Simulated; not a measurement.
Species: Pa66+. Configuration: [Ne] 3p6 3d7 4p2 (not the ground configuration).

Calculated with a radial shooting solver on a logarithmic mesh with Libxc functionals: scalar-relativistic Kohn-Sham, XLYP, spin-polarised, spherical densities, finite nucleus; open shells are filled with parallel spins first (spin-orbit coupling, left out, can overturn this in heavy ions); Fermi nuclear charge, rms radius 5.6995 fm.

Energy parts (hartree):
| part | energy |
|---|---|
| total | -22512.2199 |
| kinetic | 26897.5399 |
| electron-nucleus | -52022.7424 |
| Hartree | 2893.1912 |
| exchange-correlation | -280.2086 |

Orbitals (lengths in bohr, moments of r in powers of bohr; r(90%) holds 90 % of the orbital's charge):
| orbital | occ. | eigenvalue (hartree) | r(90%) | <r> | <1/r> |
|---|---|---|---|---|---|
| 1s up | 1 | -4328.374 | 0.0257 | 0.01387 | 120.3 |
| 1s down | 1 | -4328.242 | 0.0257 | 0.01387 | 120.3 |
| 2s up | 1 | -946.6457 | 0.0905 | 0.05802 | 28.46 |
| 2s down | 1 | -945.9630 | 0.0905 | 0.05800 | 28.48 |
| 2p up | 3 | -819.1642 | 0.0879 | 0.05381 | 23.93 |
| 2p down | 3 | -818.5371 | 0.0879 | 0.05378 | 23.94 |
| 3s up | 0 | -352.7414 | 0.212 | 0.1450 | 10.93 |
| 3s down | 0 | -351.7862 | 0.212 | 0.1451 | 10.92 |
| 3p up | 3 | -316.4711 | 0.219 | 0.1471 | 9.658 |
| 3p down | 3 | -315.5219 | 0.219 | 0.1472 | 9.645 |
| 3d up | 5 | -287.8430 | 0.202 | 0.1321 | 8.972 |
| 3d down | 2 | -286.7369 | 0.202 | 0.1322 | 8.966 |
| 4p up | 2 | -165.4789 | 0.411 | 0.2890 | 5.033 |
| 4p down | 0 | -164.5989 | 0.413 | 0.2896 | 5.023 |
| 4d up | 0 | -153.8797 | 0.408 | 0.2810 | 4.732 |
| 4d down | 0 | -153.0084 | 0.409 | 0.2816 | 4.728 |
| 4f up | 0 | -145.4526 | 0.367 | 0.2514 | 4.514 |
| 4f down | 0 | -144.6112 | 0.367 | 0.2517 | 4.509 |
| 5p up | 0 | -101.5940 | 0.662 | 0.4758 | 3.094 |

The highest occupied level is 4p up at -4502.9 eV. The configuration is held as typed, so some empty levels lie below it. The spin density at the nucleus is -569.6 e/bohr^3 (1s -137.7, 2s -431.9). The density falls to 0.001 e/bohr^3 at r = 0.71 bohr. Summed over all electrons, <r^2> = 0.5109 bohr^2, which gives a Langevin (diamagnetic) susceptibility term of -0.405 x 10^-6 cm^3/mol. The electron density at the nucleus is 6.06e+06 e/bohr^3 (large components only).

Cost: the calculation behind this took 0.15 s on one thread (processor not recorded).
